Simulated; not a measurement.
Cost and result for the atomization energy of `I[SiH2]C1=NC1` (9 atoms, 9 bonds).

Cartesian coordinates in Å:
```
I 0.010 -2.471 1.737
Si 0.209 -1.417 -0.445
C -0.244 0.365 -0.220
N -1.101 1.205 -0.594
C -0.064 1.677 0.391
H 1.618 -1.503 -0.889
H -0.716 -2.066 -1.399
H -0.407 1.856 1.406
H 0.695 2.355 0.014
```

The species carries charge 0 and has multiplicity 1. Correlated methods include outer-core shells of I, which these sets cover unevenly. I takes the def2 core potential. Geometry: relaxed with PBE0-D4/def2-TZVP. It is one conformer, not always the lowest. Program: an electronic-structure code. All runs use 4 threads of an Arm Neoverse V1 on a shared host. Times are those of one run each, without the atoms' runs, and a repeat can differ threefold. Electronic energies, without spin–orbit coupling; frozen cores. CCSD(T)/CBS adds CCSD(T) − MP2 in def2-TZVPP to the MP2 limit, and its time is that of the two runs behind it. T1 = 0.010; the RHF reference is unstable towards UHF. With those shells the extrapolation isn't a true limit. B3LYP takes the VWN-RPA correlation (the form of Gaussian; ORCA's B3LYP/G).

CCSD(T)/CBS is a level of theory with its own doubt, some kJ/mol a heavy atom from the limit and from the frozen cores, so smaller differences don't rank the functionals.

```json
{"level": "PBE-D4/def2-TZVPP (with forces)", "functions": "241", "wall time": "3 s"}
{"level": "PBE0-D4/def2-TZVPP", "functions": "241", "wall time": "3.7 s"}
{"level": "B3LYP-D4/def2-TZVPP (with forces)", "functions": "241", "wall time": "5.5 s"}
{"level": "r2SCAN-D4/def2-TZVPP (with forces)", "functions": "241", "wall time": "6 s"}
{"level": "B2PLYP/def2-TZVPP", "functions": "241", "wall time": "7.5 s"}
{"level": "ωB97X-V/def2-TZVPP", "functions": "241", "wall time": "9 s"}
{"level": "ωB97M-V/def2-TZVPP (with forces)", "functions": "241", "wall time": "14 s"}
{"level": "MP2/def2-QZVPP", "functions": "443", "wall time": "24 s"}
{"level": "CCSD(T)/def2-TZVPP", "functions": "241", "wall time": "3.7 min"}
{"level": "CCSD(T)/CBS(def2)", "functions": "–", "wall time": "4.1 min"}
```

What atomization energy does each give, and how far from CCSD(T)/CBS? (Estimate.)

The program gave:
| level | atomization (kcal/mol) | difference from CCSD(T)/CBS | per bond |
| --- | --- | --- | --- |
| PBE-D4/def2-TZVPP (with forces) | 794.5 | 25.3 | 2.8 |
| PBE0-D4/def2-TZVPP | 775.0 | 5.8 | 0.6 |
| B3LYP-D4/def2-TZVPP (with forces) | 767.8 | -1.4 | -0.2 |
| r2SCAN-D4/def2-TZVPP (with forces) | 770.1 | 0.9 | 0.1 |
| B2PLYP/def2-TZVPP | 759.3 | -9.9 | -1.1 |
| ωB97X-V/def2-TZVPP | 773.2 | 4.0 | 0.4 |
| ωB97M-V/def2-TZVPP (with forces) | 769.9 | 0.7 | 0.1 |
| MP2/def2-QZVPP | 778.8 | 9.6 | 1.1 |
| CCSD(T)/def2-TZVPP | 743.4 | -25.8 | -2.9 |
| CCSD(T)/CBS(def2) | 769.2 | 0.0 | 0.0 |

In def2-TZVPP, CCSD(T) changes the Hartree–Fock value by +218.1 kcal/mol (the triples alone add +16.9 kcal/mol) and MP2 changes it by +238.2 kcal/mol; breaking electron pairs costs correlation energy, which Hartree–Fock lacks. The D4 term adds +8.9 kcal/mol with B3LYP and +4.7 kcal/mol with PBE0; it sums over pairs of atoms, weighted by their polarisabilities, and B3LYP, whose exchange is more repulsive, gets the larger term. From PBE to PBE0 (25 % exact exchange), in def2-TZVPP and without D4, the atomization energy moves by −18.7 kcal/mol: exact exchange takes away binding that semilocal exchange gives to molecules.

Spin–orbit coupling would lower the free I atoms strongly, and the atomization energy with them, by more than many differences here.
